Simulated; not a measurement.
`P[SiH2][SeH]` + `CCO` → `CCO[SiH2]P` + H₂Se  (ligand exchange at the Si–Se bond)

Computed with an electronic-structure code on PBE0-D4/def2-TZVP structures; ΔE is electronic, products minus reactants. CBS: MP2 limit from def2 TZ/QZ plus the TZ coupled-cluster correction, frozen cores. Functionals use def2-TZVPP. B3LYP here is the variant with VWN-RPA as its local correlation; programs differ in this. For Se outer-core shells are correlated without core-valence functions, which leaves a few kJ/mol of doubt a bond. Scalar relativity is left out up to krypton. Each species was taken in one conformer, which may not be the lowest.

Task: Is it downhill or uphill in electronic energy at CCSD(T)/CBS, and by how much? (An estimate is asked.)

Result: The calculation gave: Downhill: ΔE = -25.8 kJ/mol.

Task: What do these levels give: B3LYP-D4, ωB97X-V, B2PLYP, PBE, r2SCAN, PBE0, MP2/def2-TZVPP, SCS-MP2/def2-TZVPP, CCSD/def2-TZVPP, CCSD(T)/def2-TZVPP, HF/def2-QZVPP, HF/CBS(def2)? (Best estimate.)

Result: Computed: B3LYP-D4 -30.9, ωB97X-V -30.1, B2PLYP -31.7, PBE -15.4, r2SCAN -25.3, PBE0 -17.0, MP2/def2-TZVPP -27.5, SCS-MP2/def2-TZVPP -32.3, CCSD/def2-TZVPP -32.5, CCSD(T)/def2-TZVPP -30.7, HF/def2-QZVPP -42.0, HF/CBS(def2) -42.2 kJ/mol.

Largest T1 diagnostic among the species: 0.012.

In def2-TZVPP, CCSD(T) changes the Hartree–Fock value by +9.7 kJ/mol (the triples alone add +1.7 kJ/mol) and MP2 changes it by +12.9 kJ/mol.

Wall times of runs on species here (3 to 14 atoms): PBE0-D4/def2-TZVPP single point (4 runs), 0.56 to 4.5 s each on 2 to 4 threads; PBE0-D4/def2-TZVP vibrational analysis (3 runs), 4.5 s to 2.6 min each on 2 threads. They ran on various AMD EPYC, Arm Neoverse and Intel Xeon processors (where recorded). Some hosts were shared, so the times are rough. The program was a development build.
